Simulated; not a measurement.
`[CH3][AlH][CH]1CC1` + `[SiH3][TeH]` → `[CH3][AlH][Te][SiH3]` + `C1CC1`  (ligand exchange at the Al–C bond)

Calculated with an electronic-structure code (gas phase, PBE0-D4/def2-TZVP geometries, no zero-point term in ΔE). CCSD(T)/CBS adds triple-zeta CCSD(T) − MP2 to the extrapolated MP2 energy (def2 sets, frozen cores). Functionals use def2-TZVPP. B3LYP here is the variant with VWN-RPA as its local correlation; programs differ in this. def2 core potentials past Kr. For Te outer-core shells are correlated without core-valence functions, which leaves a few kJ/mol of doubt a bond. One conformer a species, not always the lowest.

```tsv
level	ΔE (kJ/mol)	difference from CCSD(T)/CBS
PBE-D4	-128.9	2.0
r2SCAN-D4	-130.5	0.4
PBE0-D4	-133.6	-2.7
B3LYP-D4	-126.3	4.6
ωB97X-V	-126.1	4.8
ωB97M-V	-125.6	5.3
B2PLYP	-127.7	3.2
PBE	-127.6	3.3
r2SCAN	-130.3	0.6
PBE0	-132.3	-1.4
B3LYP	-124.0	6.9
HF/def2-TZVPP	-135.0	-4.1
MP2/def2-TZVPP	-134.7	-3.8
SCS-MP2/def2-TZVPP	-130.4	0.5
CCSD/def2-TZVPP	-127.4	3.5
CCSD(T)/def2-TZVPP	-127.6	3.3
HF/def2-QZVPP	-133.5	-2.6
MP2/def2-QZVPP	-136.0	-5.1
SCS-MP2/def2-QZVPP	-131.7	-0.8
HF/CBS(def2)	-133.3	-2.4
MP2/CBS(def2)	-137.9	-7.0
CCSD/CBS(def2)	-130.7	0.2
CCSD(T)/CBS	-130.9	0
```

Largest T1 diagnostic among the species: 0.011.

From PBE to PBE0 (25 % exact exchange), in def2-TZVPP and without D4, ΔE moves by −4.6 kJ/mol.

CCSD(T)/CBS has its own doubt, a few kJ/mol and more with outer-core shells, so smaller differences from it don't rank the levels.

Wall times of runs on species here (6 to 14 atoms): PBE-D4/def2-TZVPP single point (4 runs), 1.8 to 3.4 s each; r2SCAN-D4/def2-TZVPP single point (4 runs), 3.9 to 6.5 s each; PBE0-D4/def2-TZVP relaxation (4 runs), 9.5 to 80 s each; CCSD(T)/def2-TZVPP single point (4 runs), 27 s to 4.3 min each. They ran on 2 to 4 threads of Arm Neoverse V1 (where recorded). Some hosts were shared, so the times are rough. The program was a development build.
